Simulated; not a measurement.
Cu(amdMe)(CNtBu) (C9H18CuN3) was relaxed with PBE-D4 (def2-SVP) in these states: charge +1 doublet, charge -1 doublet, neutral singlet. The geometries follow in no particular order.

A:

```csv
atom,x (Å),y (Å),z (Å)
Cu1,-0.2369,0.6730,-0.8330
N2,1.5945,1.1535,-1.5920
C3,2.5936,2.1744,-1.5380
C4,1.7569,0.0057,-2.2653
C5,3.0220,-0.3537,-3.0278
N6,0.7111,-0.8162,-2.1972
C7,0.7378,-2.1002,-2.8223
H8,3.5819,1.8461,-1.1117
H9,2.2395,2.9997,-0.8843
H10,2.8365,2.6471,-2.5304
H11,3.4644,-1.2951,-2.6323
H12,3.7932,0.4393,-2.9764
H13,2.7937,-0.5456,-4.0999
H14,-0.2329,-2.6178,-2.6604
H15,1.5291,-2.8015,-2.4308
H16,0.8973,-2.0790,-3.9381
C17,-1.7846,0.9282,0.0957
N18,-2.5717,0.8388,1.0661
C19,-2.1849,0.1486,2.3616
C20,-3.3994,0.2381,3.2930
C21,-1.8268,-1.3133,2.0529
C22,-0.9689,0.8703,2.9605
H23,-4.2764,-0.2504,2.8172
H24,-3.2093,-0.2460,4.2758
H25,-3.6665,1.3029,3.4649
H26,-1.4972,-1.8656,2.9607
H27,-1.0103,-1.3186,1.2960
H28,-2.7012,-1.8408,1.6149
H29,-1.2198,1.9293,3.1857
H30,-0.1552,0.8642,2.2004
H31,-0.6097,0.3849,3.8947
```

B:

```xyz
31

Cu   -0.7104    0.4803    0.1401
N    -2.1279    1.7160   -0.6645
C    -2.6343    2.3403   -1.8533
C    -2.6805    1.8842    0.5423
C    -3.9007    2.7417    0.7915
N    -2.0559    1.1950    1.5043
C    -2.4817    1.2029    2.8747
H    -3.6981    2.0805   -2.0850
H    -2.0344    2.0153   -2.7274
H    -2.5824    3.4596   -1.8367
H    -4.8248    2.1298    0.7103
H    -3.9816    3.5617    0.0527
H    -3.8869    3.1808    1.8078
H    -1.8297    0.5321    3.4700
H    -3.5305    0.8424    3.0263
H    -2.4244    2.2101    3.3628
C     0.7375   -0.5309   -0.1514
N     1.7021   -1.1991   -0.3446
C     2.8699   -1.9973   -0.5766
C     3.7556   -1.9416    0.6848
C     2.4139   -3.4437   -0.8564
C     3.6207   -1.4198   -1.7938
H     3.2104   -2.3369    1.5640
H     4.6675   -2.5517    0.5310
H     4.0618   -0.8997    0.9024
H     3.2980   -4.0854   -1.0398
H     1.7586   -3.4825   -1.7483
H     1.8544   -3.8524    0.0076
H     3.9253   -0.3718   -1.6047
H     2.9785   -1.4399   -2.6958
H     4.5301   -2.0200   -1.9942
```

C:

Cartesian coordinates in Å:
```
Cu -0.160 0.848 0.354
N -0.780 1.872 2.016
C -1.376 1.672 3.309
C -0.007 2.937 1.731
C 0.212 4.117 2.623
N 0.577 2.750 0.532
C 1.618 3.610 0.039
H -0.661 1.817 4.150
H -1.811 0.658 3.368
H -2.208 2.400 3.464
H 1.105 3.949 3.264
H -0.651 4.289 3.293
H 0.396 5.037 2.038
H 2.062 3.176 -0.874
H 2.421 3.800 0.787
H 1.194 4.605 -0.236
C -0.135 -0.756 -0.570
N -0.126 -1.771 -1.162
C -0.128 -3.015 -1.899
C 0.031 -2.672 -3.393
C 1.057 -3.860 -1.391
C -1.473 -3.717 -1.626
H 0.985 -2.144 -3.582
H 0.030 -3.612 -3.978
H -0.806 -2.040 -3.748
H 1.074 -4.820 -1.943
H 0.955 -4.082 -0.311
H 2.020 -3.342 -1.562
H -2.324 -3.094 -1.964
H -1.596 -3.938 -0.548
H -1.498 -4.673 -2.182
```

Question: Judge from the bond lengths which geometry belongs to which state (an estimate).

Answer: A is the charge -1 doublet (Cu1–N6 2.231 Å, Cu1–C4 2.544 Å, N18–C19 1.518 Å); B is the neutral singlet (Cu1–N6 2.045 Å, Cu1–C4 2.452 Å, N18–C19 1.434 Å); C is the charge +1 doublet (Cu1–N6 2.047 Å, Cu1–C4 2.507 Å, N18–C19 1.446 Å).

At PBE-D4/def2-SVP the highest occupied level of the relaxed charge -1 doublet lies above zero (up to 2.14 eV). By energy differences it is unbound by 0.14 eV (each at its own geometry, against the charge 0 singlet, at PBE0-D4/def2-TZVP) and held by the finite basis.

Timing: 3 timed runs behind this (PBE-D4/def2-SVP relaxation; inputs of 31 atoms) took 31 s to 3.9 min of wall time each, on one NVIDIA H100 GPU, with 2 threads of AMD EPYC 7R13. Launch command: `dft run in.yaml --threads 2 --pin off --events-out ev --progress --plain --max-ram 32768MiB --backend cuda --devices 0, --max-vram 18GiB`. The hosts and some GPUs were shared, and the program was a development build.
